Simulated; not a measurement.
Ligand exchange: GeH3(SH) + BH(CH3)(SiH3) → SiH3(GeH3) + BH(CH3)(SH)

Species: GeH3(SH), singlet; BH(CH3)(SiH3), singlet; SiH3(GeH3), singlet; BH(CH3)(SH), singlet. The partners trade SH for SiH3: Ge–SH and B–SiH3 bonds give way to Ge–SiH3 and B–SH.

Shapes, held fixed at every level: PBE0-D4/def2-TZVP. Flexible molecules stand in one conformer, not always the lowest. Programs: an electronic-structure code. The zero-point and thermal change to 298 K, harmonic and unscaled (PBE0-D4/def2-TZVP), is +3.4 kJ/mol.

**Question.** Estimate ΔH(298 K) of this reaction.

**Answer.** The highest level, CCSD(T)/def2-TZVPP, gives ΔH(298 K) = -91.1 kJ/mol; the levels span -101.2 to -83.2. The column of differences is taken from that level and isn't an error. No measured value is set beside it here. Relativity is left out for Ge unless named. Correlated rows may include outer-core shells of Ge, which these sets cover unevenly. Core time is wall time times threads, on shared x86 and Arm servers, and rough.

```json
{"level": "HF/def2-SVP", "kind": "Hartree–Fock", "ΔH(298 K) (kJ/mol)": "-83.2", "less CCSD(T)/def2-TZVPP": "+7.9", "core time (sum over the molecules)": "–"}
{"level": "PBE-D4/def2-TZVPP", "kind": "GGA", "ΔH(298 K) (kJ/mol)": "-95.1", "less CCSD(T)/def2-TZVPP": "-4.0", "core time (sum over the molecules)": "14 s"}
{"level": "r2SCAN0-D4/def2-TZVPP", "kind": "global hybrid", "ΔH(298 K) (kJ/mol)": "-93.3", "less CCSD(T)/def2-TZVPP": "-2.2", "core time (sum over the molecules)": "27 s"}
{"level": "B2PLYP/def2-TZVPP", "kind": "double hybrid", "ΔH(298 K) (kJ/mol)": "-91.2", "less CCSD(T)/def2-TZVPP": "-0.1", "core time (sum over the molecules)": "26 s"}
{"level": "CCSD(T)/def2-SVP", "kind": "coupled cluster or CI", "ΔH(298 K) (kJ/mol)": "-101.2", "less CCSD(T)/def2-TZVPP": "-10.1", "core time (sum over the molecules)": "11 s"}
{"level": "CCSD/def2-SVP", "kind": "coupled cluster or CI", "ΔH(298 K) (kJ/mol)": "-98.4", "less CCSD(T)/def2-TZVPP": "-7.3", "core time (sum over the molecules)": "–"}
{"level": "CCSD(T)/def2-TZVPP", "kind": "coupled cluster or CI", "ΔH(298 K) (kJ/mol)": "-91.1", "less CCSD(T)/def2-TZVPP": "0.0", "core time (sum over the molecules)": "3.3 min"}
```

Cost: 24 timed runs behind this (inputs of 6 to 10 atoms) took 0.8 s to 1.8 min of wall time each (median 3.3 s), on 2 threads (processor not recorded). Among them: CCSD(T)/def2-SVP single point (4 runs), 0.8 to 2.1 s each; PBE-D4/def2-TZVPP single point (4 runs), 0.8 to 2.7 s each; r2SCAN0-D4/def2-TZVPP single point (4 runs), 1.4 to 5 s each; CCSD(T)/def2-TZVPP single point (4 runs), 10 to 52 s each; PBE0-D4/def2-TZVP vibrational analysis (4 runs), 26 s to 1.8 min each. Each time covers all that its run computed. The program was a development build.
